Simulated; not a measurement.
A nudged elastic band was laid between two geometries of FGeH₃O (6 atoms, charge 0, multiplicity 1).

The calculation used RKS PBE-D4/def2-SVP.

| Property | Result |
| --- | --- |
| movable images | 7 |
| climbing image | yes |
| spring | 5.0 eV/Å² |
| optimiser | quadratic models (default) |
| start path | through a guess of the saddle point |
| force threshold | 0.03 eV/Å |
| iteration limit | 60 |
| end points | relaxed |

First end point:

```xyz
6
Properties=species:S:1:pos:R:3
Ge 0.360 -0.068 0.059
O 0.664 -0.072 1.817
H -0.159 -0.214 2.321
H 1.748 0.085 -0.592
F -0.592 1.362 -0.327
H -0.510 -1.270 -0.395
```

Last end point:

```xyz
6
Properties=species:S:1:pos:R:3
Ge 0.017 0.069 -0.832
O 1.014 0.165 1.226
H 0.498 -0.459 1.774
H 1.913 -0.214 1.178
F -1.082 1.395 -0.350
H -0.848 -1.132 -0.113
```

Task: What changes between the two ends?

Result: Bonds broken: Ge1–O2, Ge1–H4. Bonds formed: O2–H4.

Task: Give the energies along the band, and the barrier.

Result: The forces met the threshold. The highest image is number 5 of 0 to 8, 2.23 eV above the first end and 1.36 eV above the last; the last end lies 0.86 eV above the first. A vibrational analysis at the climbing image gives one clearly imaginary mode, 1203i cm⁻¹: a first-order saddle point. The orbitals stay closed-shell, which can raise the energy where a bond breaks towards radicals; this wasn't checked here.

```
image  path coordinate (Å)  energy (eV)  Ge1–O2 (Å)  Ge1–H4 (Å)  O2–H4 (Å)
    0                 0.00         0.00        1.78        1.54       2.65
    1                 0.46         0.05        1.78        1.54       2.68
    2                 0.91         0.12        1.79        1.55       2.72
    3                 1.37         0.38        1.79        1.54       2.43
    4                 1.82         1.39        1.85        1.54       1.93
    5                 2.28         2.23        2.01        1.63       1.45
    6                 2.78         1.24        2.22        2.03       1.02
    7                 3.28         0.90        2.28        2.59       0.98
    8                 3.78         0.86        2.29        2.78       0.98
```

Task: What is the geometry of the highest image?

Result: 
```xyz
6
Properties=species:S:1:pos:R:3:forces:R:3
Ge 0.197 -0.026 -0.335 -0.01 0.01 0.00
O 0.721 0.206 1.594 0.00 0.02 0.01
H 0.621 -0.626 2.106 0.00 -0.01 -0.01
H 1.618 0.020 0.471 0.00 -0.01 0.00
F -0.763 1.428 -0.619 0.01 -0.02 0.01
H -0.882 -1.178 -0.335 0.00 0.01 0.00
```

Task: What are the harmonic wavenumbers there?

Result: 1203i, 179, 281, 486, 570, 668, 692, 741, 923, 1801, 1948, 3634 cm⁻¹.

The band took 11 iterations and of the order of 2.1 core-minutes.

Run time: 2.1 min on 1 thread of Arm Neoverse V1 (shared host), peak memory 0.13 GiB.
